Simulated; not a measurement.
A made-up structure of C3HSi, doublet:

C1  (1.826, -1.613, 1.513)
C2  (0.820, -0.789, 0.857)
C3  (-0.137, 0.019, 0.166)
Si4  (-1.627, 1.130, -0.507)
H5  (-0.882, 1.252, -2.029)
(Å)

It is relaxed with PBE-D4/def2-SVP and then PBE0-D4/def2-TZVP. Atoms count as bonded within 1.22 times the sum of their covalent radii (H–H: 0.88 Å). The end point is not checked to be a true minimum.

Does its bonding change? (Judge from chemistry; the calculation decides.)

Computed: No: no bond forms or breaks.

Where it ends: The first stage lowers the energy by 1.39 eV in 4 steps. It ends as C₃HSi ([C][C][C][SiH]):
C1  (1.631, -1.440, 1.350)
C2  (0.732, -0.704, 0.766)
C3  (-0.122, 0.017, 0.148)
Si4  (-1.453, 1.009, -0.453)
H5  (-0.787, 1.118, -1.811)
(Å)

Labels in which every atom is bracketed show which atoms are joined, not bond orders.

For scale, one of the runs: PBE0-D4/def2-TZVP relaxation, 136 basis functions, launched by `dft run in.yaml --threads 2 --pin off --events-out ev --progress --plain --max-ram 4352MiB`. The run took about 28 s on 2 CPU threads of an AMD EPYC 7R43 (shared host).
